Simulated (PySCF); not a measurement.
Finite-field polarisability of B⁺ (boron, charge +1)

[He] 2s2, closed-shell 1S. Calculation: PySCF 2.14, in dyall-av3z; scalar relativity by spin-free X2C-1e. Frozen: 1s2. Energy changes in a uniform field (μhartree):

| axis | F (au) | HF | MP2 | CCSD | CCSD(T) |
| --- | --- | --- | --- | --- | --- |
| x | 0.0042 | -100.254 | -94.298 | -84.907 | -84.907 |
| x | 0.0084 | -401.067 | -377.254 | -339.715 | -339.715 |

(1) Derive α along x at CCSD(T) from the two fields.

(2) And the mean polarisability at each level?

## Answers

(1) With ΔE = −αF²/2 − γF⁴/24, α = −(16 ΔE(F) − ΔE(2F))/(6F²) = 9.626 bohr³.

(2) HF 11.37, MP2 10.69, CCSD 9.626, CCSD(T) 9.626 bohr³.
